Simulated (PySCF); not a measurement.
Al2(mu-F)2(F)4 (Al2F6), SMILES [Al]([F])([F])[F].[F][Al]([F])[F] (of the two monomers; the molecule is their bridged dimer), neutral, multiplicity 1.

Coordinates come from a r2SCAN-D4/def2-SVP optimisation. The isomer is the one that the SMILES or the coordinates give; other isomers of the formula were not compared.

The numbers are results of HF/def2-TZVP in PySCF, not measurements.

Symmetry labels are those of the subgroup D2h that the program uses (full group D2h).

Computed valence orbital energies around the gap with their symmetry:
```csv
orbital,symmetry,energy (eV)
HOMO−7,Ag,-18.04
HOMO−6,B3u,-17.95
HOMO−5,B1u,-17.94
HOMO−4,B2g,-17.81
HOMO−3,Au,-17.70
HOMO−2,B1g,-17.62
HOMO−1,B3g,-17.54
HOMO,B2u,-17.48
LUMO,Ag,1.81
LUMO+1,B1u,2.74
LUMO+2,B3u,2.98
LUMO+3,B2g,3.90
```
